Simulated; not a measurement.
# Cost against result

The pair of C2H2 (SMILES C#C, atoms 1–4) and SiH3Cl (SMILES [SiH3]Cl, atoms 5–9), both closed shells, in one local arrangement (a lower one may exist), relaxed at PBE0-D4/def2-TZVP:

C1  (-0.597, -0.517, -2.189)
C2  (0.471, -0.019, -1.977)
H3  (-1.545, -0.959, -2.384)
H4  (1.419, 0.424, -1.774)
Si5  (-0.072, 0.163, 1.684)
Cl6  (1.792, 0.938, 1.274)
H7  (-0.108, -1.246, 1.236)
H8  (-1.088, 0.975, 0.980)
H9  (-0.272, 0.243, 3.150)
(Å)

Interaction energies are counterpoise-corrected; the time is that of the whole pair.

Program: an electronic-structure code. Basis: as named in each row. Cores are frozen in the correlated methods. B3LYP uses VWN-RPA correlation. Extrapolation: Hartree–Fock as exp(−7.88 √X), correlation as X^−2.97.

Times are rough, for one single point on 4 threads of a shared host (Arm Neoverse V2).

The estimate by CCSD(T) at an estimated basis limit (MP2 extrapolated from triple and quadruple zeta, plus CCSD(T) − MP2 in triple zeta) is -0.077 eV.

| method | basis | time (s) | interaction energy (eV) | method less estimate |
| --- | --- | --- | --- | --- |
| HF | STO-3G | under 1 | 0.003 | 0.080 |
| PBE-D4 | STO-3G | under 1 | -0.073 | 0.005 |
| SPW92 | def2-SVP | under 1 | -0.108 | -0.031 |
| B3LYP-D4 | 6-31G | under 1 | -0.097 | -0.019 |
| PBE-D4 | def2-SVP | under 1 | -0.087 | -0.010 |
| PBE0-D4 | def2-SVP | under 1 | -0.089 | -0.012 |
| CCSD(T) | def2-SVP | 2 | -0.019 | 0.058 |
| PBE-D4 | def2-TZVPPD | 2 | -0.090 | -0.013 |
| revPBE-D4 | def2-TZVPPD | 2 | -0.082 | -0.004 |
| BLYP-D4 | def2-TZVPPD | 2 | -0.077 | 0.000 |
| wB97M-V | def2-SVP | 3 | -0.078 | 0.000 |
| HSE06-D4 | def2-TZVPPD | 3 | -0.088 | -0.010 |
| PBE0-D4 | def2-TZVPPD | 3 | -0.088 | -0.011 |
| B3LYP-D4 | def2-TZVPPD | 3 | -0.084 | -0.007 |
| r2SCAN-D4 | def2-TZVPPD | 4 | -0.078 | 0.000 |
| B2PLYP | def2-TZVPPD | 6 | -0.027 | 0.050 |
| wB97X-V | def2-TZVPPD | 6 | -0.082 | -0.004 |
| B97M-V | def2-TZVPPD | 7 | -0.079 | -0.001 |
| wB97M-V | def2-TZVPPD | 8 | -0.081 | -0.004 |
| MP2 | def2-QZVPPD | 15 | -0.082 | -0.005 |
| CCSD(T) | def2-TZVPPD | 91 | -0.063 | 0.015 |

No T1 diagnostic of these runs exceeds 0.014.
